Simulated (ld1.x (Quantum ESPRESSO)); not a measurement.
Transferability test, PAW potential for antimony

```
Element                 : antimony (Sb)
Generator               : ld1.x (Quantum ESPRESSO) 7.5
Type                    : PAW
Functional              : Wu–Cohen
Relativity              : fully relativistic
Frozen core             : [Kr]
Valence charge          : 15
Reference configuration : 4d10 5s2 5p3
Partial waves           : 5s (bound): rcut 1.65, rcutus 1.85 bohr; 5s channel at -0.55 Ry: rcut 1.65, rcutus 1.85 bohr; 5p (bound): rcut 1.60, rcutus 2.15 bohr; 5p channel at 0.05 Ry: rcut 1.60, rcutus 2.15 bohr; 4d (bound): rcut 1.00, rcutus 1.20 bohr; 4d channel at 0.4 Ry: rcut 1.00, rcutus 1.20 bohr; 4f channel at -0.15 Ry: rcut 1.30, rcutus 1.65 bohr; 4f channel at 1.3 Ry: rcut 1.30, rcutus 1.65 bohr
Local potential         : all-electron potential smoothed inside 1.90 bohr (lloc = -2)
Core correction         : a·sin(br)/r model core, default radius (ld1.x builds one for every PAW set, though the input has nlcc=.false.)
Augmentation charge     : BESSEL, radius 1.00 bohr
```

Open shells are filled in proportion to 2j + 1 (rel_dist='average').

Energies are relative to the spin-unpolarised reference configuration 4d10 5s2 5p3; without spin polarisation the order of configurations can differ from experiment.

```csv
valence configuration,charge,ΔE all-electron (eV),error AE − PS (meV)
4d10 5s2 5p2,+1,8.370,+0.7
4d10 5s2 5p1,+2,24.429,+1.6
4d10 5s2 5p0,+3,48.932,+0.1
4d9 5s2 5p3,+1,40.650,-113
4d10 5s2 5p3.3,-0.3,-1.166,-0.1
4d10 5s1 5p3,+1,17.121,-0.1
4d10 5s2 5p2.5,+0.5,3.283,+0.4
```

Levels in the configuration 4d10 5s2 5p3.3:

| level | all-electron (eV) | pseudo (eV) |
| --- | --- | --- |
| 4d j=3/2 | -31.923 | -31.922 |
| 4d j=5/2 | -30.677 | -30.676 |
| 5s j=1/2 | -10.779 | -10.779 |
| 5p j=1/2 | -3.327 | -3.326 |
| 5p j=3/2 | -2.745 | -2.745 |

The ghost test of this file was not conclusive.

Time and hardware: the calculation behind this needed 4.2 s of wall time on one thread (processor not recorded).
